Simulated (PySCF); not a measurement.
C3H7B, SMILES `BC1CC1` (H–B–C–C torsion 33°), neutral singlet in the gas phase. 

Cartesian coordinates (Å):
SMILES: C1C(C1)B
```xyz
11

B      1.5489     0.0711    -0.4547
C      0.3138    -0.4928     0.2303
C     -1.0524    -0.2608    -0.4491
C     -0.7311     0.5106     0.7626
H      1.4466     1.0905    -1.0768
H      2.6145    -0.4670    -0.3930
H      0.3672    -1.4129     0.8020
H     -1.7540    -1.0813    -0.3716
H     -1.0459     0.2464    -1.4049
H     -0.4979     1.5625     0.6623
H     -1.2061     0.2346     1.6952
```
Charge 0, spin multiplicity 1.

All levels are single points at this geometry (TPSSh-D3(BJ)/def2-TZVP); Pople sets use spherical d functions. Orbital energies aren't observables, and empty levels follow the basis.

```
level                            HOMO (eV)  LUMO (eV)  gap (eV)  dipole (D)  vertical IE, Delta-SCF (eV)
-------------------------------  ---------  ---------  --------  ----------  ---------------------------
TPSSh-D3(BJ)/def2-TZVP in PySCF      -7.67      -1.44      6.23        1.35                            –
B3LYP/6-311+G** in PySCF             -8.19      -1.36      6.83        1.29                            –
M06-2X/6-31G* in PySCF               -9.41       0.32      9.74        1.25                            –
PBE/6-31G* in PySCF                  -6.82      -1.64      5.17        1.50                        10.08
SVWN5/6-31G* in PySCF                -6.88      -1.90      4.99        1.55                        10.18
HF/3-21G in PySCF                   -11.32       2.98     14.30        1.15                            –
```
